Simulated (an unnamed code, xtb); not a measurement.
Stretching the Zn1–H2 bond in H2SeZn (SMILES [ZnH][SeH]) (multiplicity 1 held, fragments rigid). Energies count from the point at 1.536 Å.
Geometry at that point (charge 0, multiplicity 1):
```xyz
4

Zn    -0.70919    -0.50984    -0.82880
H     -1.61369    -1.16460    -1.88282
Se     0.65396     0.50525     0.74073
H      0.65501    -0.71868     1.56184
```

```
level                                   energy at R = 4.914 Å (eV)  cost
--------------------------------------  --------------------------  ----
GFN2-xTB                                                     3.620     -
R-HF/def2-SVP                                                6.274     -
U-HF/def2-SVP                                                2.530     -
R-MP2/def2-SVP                                               4.747     -
U-MP2/def2-SVP                                               3.196     -
R-SCS-MP2/def2-SVP                                           4.398     -
U-SCS-MP2/def2-SVP                                           3.271     -
R-CCSD/def2-SVP                                              3.606     -
U-CCSD/def2-SVP                                              3.278     -
R-CCSD(T)/def2-SVP                                           2.867     -
U-CCSD(T)/def2-SVP                                           3.288     -
R-CCSDT/def2-SVP                                             3.306     -
R-CCSDT(Q)/def2-SVP                                          3.212     -
CASSCF(2,2)/def2-SVP                                         2.965     -
SC-NEVPT2 on CASSCF(2,2)/def2-SVP                            3.168    ×1
FIC-NEVPT4(SD) on CASSCF(2,2)/def2-SVP                       3.283    ×1
FIC-MRCISD on CASSCF(2,2)/def2-SVP                           3.271     -
FIC-MRCISD+Q on CASSCF(2,2)/def2-SVP                         3.313    ×1
```

The rows run from 2.530 (U-HF/def2-SVP) to 6.274 eV (R-HF/def2-SVP). In def2-SVP the value moves U-HF 2.530, U-MP2 3.196, U-CCSD 3.278, U-CCSD(T) 3.288, a shift of 0.759 from U-HF to U-CCSD(T). At this length R-CCSD (3.606 eV) ends too high and R-CCSD(T) (2.867 eV) too low beside U-CCSD(T) (3.288 eV) and FIC-MRCISD+Q (3.313 eV): this is a failure of these methods on a closed-shell reference as the bond breaks, not the bond's true energy.

R- and RO- levels are restricted; in cc, def2 and unpolarised 6-31G sets they are followed outwards from rest. Unrestricted levels (U-) break spin symmetry where that is lower. Active spaces are followed from a long bond inwards. Levels need not reach the same state.

Cores are frozen in the correlated methods. Filled d and f shells under p-block atoms count as core.

Doubts at one or more of the structures used: a restricted determinant that unrestricted orbitals would lower (R-HF/def2-SVP, R-MP2/def2-SVP, R-SCS-MP2/def2-SVP, R-CCSD/def2-SVP, R-CCSD(T)/def2-SVP, R-CCSDT/def2-SVP, R-CCSDT(Q)/def2-SVP); a spin-contaminated determinant (U-HF/def2-SVP, U-MP2/def2-SVP, U-SCS-MP2/def2-SVP, U-CCSD/def2-SVP, U-CCSD(T)/def2-SVP); other coupled-cluster roots lie near (R-CCSD/def2-SVP, R-CCSD(T)/def2-SVP, R-CCSDT/def2-SVP, R-CCSDT(Q)/def2-SVP); T1 above 0.05 (R-CCSD/def2-SVP, R-CCSD(T)/def2-SVP, R-CCSDT/def2-SVP, R-CCSDT(Q)/def2-SVP).

Run with the unnamed code (Gaussian orbitals); xtb for the GFN methods. Each number belongs to the level named beside it. The GFN methods have no spin term and hold the electronic entropy of 300 K.

Costs are rough ratios of core time to SC-NEVPT2 on CASSCF(2,2)/def2-SVP (about 7 s over the structures, on one shared machine); a dash marks a level with no comparable run of its own.

The unnamed code is an electronic-structure program.
